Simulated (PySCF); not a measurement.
Two species compared at the same levels of theory.

First species: C₃H₉FSeSi.
Cartesian coordinates in Å at the PBE0-D3(BJ)/def2-SVP level; atoms count from 1:
```xyz
15
C3H9FSeSi angstrom
F     -1.766    0.696    1.967
C     -2.283    0.054    0.865
C     -1.165   -0.407   -0.044
C     -0.312    0.748   -0.535
Se     1.128    0.229   -1.769
Si     2.450   -0.840   -0.253
H     -2.883   -0.804    1.211
H     -2.954    0.758    0.342
H     -1.603   -0.950   -0.897
H     -0.544   -1.134    0.505
H      0.132    1.295    0.309
H     -0.914    1.465   -1.114
H      1.881   -2.146    0.204
H      2.653    0.027    0.948
H      3.747   -1.091   -0.945
```

Second species: cis-Ru(CN)2(CO)4, C6N2O4Ru (singlet state).
SMILES: `N#[C][Ru]([C]#N)(<-[C-]#[O+])(<-[C-]#[O+])(<-[C-]#[O+])<-[C-]#[O+]`

Levels: CAM-B3LYP/def2-SVPD for dipole moment, HOMO energy, LUMO energy, HOMO–LUMO gap and static isotropic polarisability; TDDFT CAM-B3LYP/def2-SVPD for lowest singlet excitation; TDA CAM-B3LYP/def2-SVPD for lowest triplet excitation (Tamm–Dancoff); PBE0-D3(BJ)/def2-SVP for rotational constant A and rotational constant C. Geometries: PBE0-D3(BJ)/def2-SVP. Each structure is a single optimised conformer of the isolated species (atoms past krypton carry core potentials, spin–orbit coupling is left out). Electronic properties by PySCF.

Dipoles, sizes and rotational constants follow the conformer. The torsions of the flexible species, by atom-mapped SMILES:
- `[F:1][CH2:2][CH2:3][CH2:4][Se:5][SiH3:6]`: F1–C2–C3–C4 -60°, C2–C3–C4–Se5 -178°, C3–C4–Se5–Si6 -71°

(1) Which has the higher rotational constant A?

(2) Which has the higher T1 energy?

(3) Which of the two has the higher rotational constant C, and by how much?

(4) Which has the higher HOMO–LUMO gap?

(5) Which of the two has the higher dipole moment, and by how much?

(6) Which has the higher LUMO energy?

(7) Which of the two has the higher S1 energy, and by how much?

(8) Which has the higher HOMO energy?

Results:

(1) The first: 3.025 GHz against 0.661 GHz, a difference of 2.364 GHz.

(2) The second: 5.28 eV against 4.57 eV, a difference of 0.71 eV.

(3) The first: 0.702 GHz against 0.627 GHz, a difference of 0.075 GHz.

(4) The second: 8.60 eV against 8.49 eV, a difference of 0.11 eV.

(5) The second: 8.27 D against 1.53 D, a difference of 6.74 D.

(6) The first: 0.57 eV against -1.51 eV, a difference of 2.08 eV.

(7) The second: 5.43 eV against 4.97 eV, a difference of 0.46 eV.

(8) The first: -7.92 eV against -10.11 eV, a difference of 2.19 eV.

On the first: In wavenumbers S1 is 40000 cm⁻¹ (1 eV = 8065.54 cm⁻¹). The vertical singlet–triplet gap S1 − T1 is 0.40 eV (TDDFT singlet less Tamm–Dancoff triplet; S1: HOMO→LUMO, weight 0.81; T1: HOMO→LUMO, weight 0.70). Relativistic effects, spin–orbit coupling among them, are left out although an element past zinc is present.

On the second: The polarisability is 17.49 Å³ as a volume (1 au = 0.148185 Å³). S1 lies 3.17 eV below the HOMO–LUMO gap. Atoms past krypton carry effective core potentials; spin–orbit coupling is left out.

Wall times with 13 to 15 atoms in the input: TDDFT CAM-B3LYP/def2-SVPD (2 runs), 3.4 to 5.7 min each; PBE0-D3(BJ)/def2-SVP geometry optimisation (2 runs), 2.1 to 7.5 min each. They ran on one thread of Arm Neoverse N1 (where recorded). This isn't a like-for-like benchmark. Some hosts were shared with other jobs.
